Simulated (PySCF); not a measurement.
# Checking a proposed structure

A compound C5H10N2OSi gives the data below (simulated from a calculation) and was assigned the structure `COc1cccn1[SiH2]N`.

13C{1H} NMR (computed): δ 149.8 (CH), 139.7 (CH), 139.4 (C), 67.1 (CH2), 56.5 (CH3).

1H NMR (600 MHz, computed): δ 7.32 (m, 1H), 7.08 (m, 1H), 4.76 (s, 3H), 4.51 (s, 2H), 3.13 (s, 3H).

Computational details: NMR shieldings at CAM-B3LYP/pcSseg-1/GIAO, PBE0-D3(BJ)/def2-SVP structure, in PySCF (no solvent model, single conformer, non-relativistic Hamiltonian, averaged over atoms made equivalent by symmetry, fast rotation or ring inversion).

Scale: TMS for 1H (31.33 ppm), 13C (182.45 ppm) (reference shieldings calculated alike).

(1) Compare with the shifts computed for the proposed structure, pairing carbons in order of shift.

(2) Which isomer fits?

## Answers

(1) Numbering as in the mapped SMILES `[CH3:1][O:2][c:3]1[cH:4][cH:5][cH:6][n:7]1[SiH2:8][NH2:9]` (H(Xn): hydrogen on atom n).

```json
{"atom": "C3", "computed for proposal": "161.3", "given list": "149.8", "difference": "+11.5"}
{"atom": "C6", "computed for proposal": "118.4", "given list": "139.7", "difference": "-21.3"}
{"atom": "C5", "computed for proposal": "118.4", "given list": "139.4", "difference": "-21.0"}
{"atom": "C4", "computed for proposal": "89.5", "given list": "67.1", "difference": "+22.4"}
{"atom": "C1", "computed for proposal": "56.0", "given list": "56.5", "difference": "-0.5"}
```

The rms difference is 17.5 ppm and the largest +22.4 ppm at C4 (aromatic CH). The carbon types in order of shift don't match either: C, CH, CH, CH, CH3 for the proposal against CH, CH, C, CH2, CH3 in the data. The proposal doesn't fit.

(2) SMILES C1=C(COC)N([SiH3])C=N1.

1. Carbon types of the structure: 1 × C, 2 × CH, 1 × CH2, 1 × CH3, leaving 3 H on heteroatoms.
2. δC 149.8: aromatic CH between two ring heteroatoms.
3. δC 139.7: aromatic CH next to a ring nitrogen.
4. δC 139.4: substituted aromatic carbon next to a ring nitrogen.
5. δC 67.1: sp3 CH2 bonded to O, on an aromatic ring; the inductive effect lowers its shielding.

Other isomers checked: CCO[SiH2]n1ccnc1 (rms 17.6 ppm); CN[Si@@H](N)c1ccco1 (rms 27.6 ppm).

This is the structure that produced the data.

Shifts are as computed, not scaled to solution data. Of 1211 compounds with measured shifts, 218 miss one by over three times the rms of a fit or turn the order of signals round; such compounds aren't used in these exercises. No couplings were computed; multiplicities are counted from neighbouring protons, with m where these are inequivalent, close in shift, in a saturated or five-membered ring or joined by F or P, and br s for small geminal =CH2 splittings.

Time and hardware: 4 timed runs behind this (CAM-B3LYP/pcSseg-1 NMR shielding; inputs of 19 atoms) took 83 s to 1.7 min of wall time each, on one thread of AMD EPYC or Arm Neoverse N1. The hosts were shared with other jobs.
